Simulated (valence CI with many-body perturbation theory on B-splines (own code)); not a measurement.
# Fm78+: what each term of the Hamiltonian does

Computed by relativistic CI+MBPT: four valence electrons over a frozen Dirac-Fock core [Ar], a basis of 9 s, 9 p, 10 d, 8 f, 5 g, 3 h, 1 i functions for each j, with the one-electron correlation potential Σ1 (screened to all orders), the two-electron term Σ2, the three-electron term Σ3, Breit, model QED; selected single and double excitations, second order for the rest (own B-spline code, finite nucleus).

The last digits are not significant, and no measured levels were compared; by estimate large intervals hold to a few tenths of a per cent, small ones and those within an open d or f shell to about a per cent. Only levels of the ground parity were solved; by the run's estimate the other parity begins above the list, which can be wrong where configurations are misplaced.

Each rung adds one term. CI alone is the Dirac-Coulomb CI over the frozen core; QED comes last and gives the full result, which names the levels. Energies are above (3d3/2^4) J=0 on the same rung, in cm⁻¹.

Levels are named by their leading jj configuration (3d3/2^4 stands for four electrons in 3d with j = 3/2), which in mixed levels can hold well under half, so a name can repeat and another be missing.

```
              Level  CI alone     + Σ1     + Σ2     + Σ3  + Breit     Full
(3d3/2^3 3d5/2) J=1   2333980  2339560  2347280  2348520  2303000  2308620
(3d3/2^3 3d5/2) J=4   2492570  2498190  2505920  2505870  2422070  2427690
(3d3/2^3 3d5/2) J=2   2541390  2547040  2551550  2553070  2491160  2496800
(3d3/2^3 3d5/2) J=3   2577240  2582900  2587840  2588460  2524110  2529750
```

How does the ionisation energy move along the ladder, and which term matters most?

CI alone 10665, + Σ1 10668, + Σ2 10677, + Σ3 10677, + Breit 10662, + QED 10663 eV. The largest step is Breit, -15 eV. NIST lists 10660 ± 120 eV (theoretical).

Time and hardware: the calculation behind this took 26 s on one thread of AMD EPYC 9R45 (Zen 5). The host was shared, so the time is rough.
